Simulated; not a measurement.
C₁₀H₂₄Cu₂N₆⁺, that is Cu2(guanMe)2 with one electron fewer. The state is a doublet with charge 1. Geometry r2SCAN-D4/def2-SVP, that of the neutral singlet; atoms count from 1.

```xyz
42

Cu    0.0317    0.9337   -0.7435
N     1.6998    1.3722   -0.0056
C     2.0960    2.7599    0.1526
C     2.3964    0.4081    0.6147
N     3.7295    0.6339    0.9533
C     4.2595    0.2584    2.2426
C     4.6503    1.2568    0.0318
N     1.8281   -0.7698    0.9126
C     2.6588   -1.9506    1.0657
Cu   -0.0338   -0.9296    0.7488
N    -1.8915   -0.9763    0.4919
C    -2.7786   -1.3490    1.5791
C    -2.3973   -0.4064   -0.6122
N    -3.7291   -0.6350   -0.9543
C    -4.3130   -1.9539   -0.8877
C    -4.5944    0.4342   -1.3928
N    -1.6393    0.3796   -1.3911
C    -1.9776    0.5426   -2.7935
H     2.6546    3.1553   -0.7179
H     2.7240    2.9171    1.0479
H     1.1959    3.3872    0.2602
H     4.9976   -0.5654    2.1844
H     3.4386   -0.0578    2.8993
H     4.7609    1.1248    2.7143
H     5.5553    0.6299   -0.0822
H     4.1758    1.3517   -0.9539
H     4.9781    2.2629    0.3601
H     2.1553   -2.8148    0.6018
H     2.8399   -2.2212    2.1241
H     3.6446   -1.8357    0.5800
H    -3.0043   -2.4328    1.6050
H    -3.7428   -0.8110    1.5366
H    -2.3003   -1.1041    2.5418
H    -4.7922   -2.2059   -1.8531
H    -5.0828   -2.0478   -0.0964
H    -3.5260   -2.6948   -0.6950
H    -4.0868    1.3977   -1.2547
H    -4.8897    0.3440   -2.4565
H    -5.5209    0.4455   -0.7876
H    -2.4910    1.4997   -3.0090
H    -1.0540    0.5384   -3.3954
H    -2.6252   -0.2715   -3.1661
```

Single mean-field runs in def2-TZVP are fitted with def2-universal-jkfit.

Estimate the Mulliken populations of the heavy atoms from the PBE0/def2-TZVP orbitals of the program.


```csv
atom,charge (e),spin (α − β),d electrons
Cu1,-0.11,0.42,9.58
N2,-0.10,0.04,–
C3,-0.32,0.00,–
C4,0.38,-0.01,–
N5,-0.14,0.00,–
C6,-0.33,0.00,–
C7,-0.33,0.00,–
N8,-0.10,0.04,–
C9,-0.32,0.00,–
Cu10,-0.11,0.42,9.58
N11,-0.10,0.04,–
C12,-0.32,0.00,–
C13,0.38,-0.01,–
N14,-0.14,0.00,–
C15,-0.33,0.00,–
C16,-0.33,0.00,–
N17,-0.10,0.04,–
C18,-0.32,0.00,–
```
Mulliken values depend strongly on the basis.

Where does the spin sit?

Summed by element: Cu 0.83, N 0.16, C -0.01, H 0.02, of 1 unpaired in all. Largest on single atoms: Cu10 0.42, Cu1 0.42, N8 0.04.

And the Mayer bond orders between heavy atoms (over 0.3)?

Cu1–N2 0.84 (1.88 Å); Cu1–Cu10 0.65 (2.39 Å); Cu1–N17 0.84 (1.88 Å); N8–Cu10 0.84 (1.88 Å); Cu10–N11 0.84 (1.88 Å); N2–C3 0.92 (1.45 Å); N2–C4 1.35 (1.34 Å); C4–N5 1.22 (1.39 Å); C4–N8 1.35 (1.34 Å); N5–C6 0.93 (1.44 Å); N5–C7 0.93 (1.44 Å); N8–C9 0.92 (1.45 Å); N11–C12 0.92 (1.45 Å); N11–C13 1.35 (1.34 Å); C13–N14 1.22 (1.39 Å); C13–N17 1.35 (1.34 Å); N14–C15 0.93 (1.44 Å); N14–C16 0.93 (1.44 Å); N17–C18 0.92 (1.45 Å).
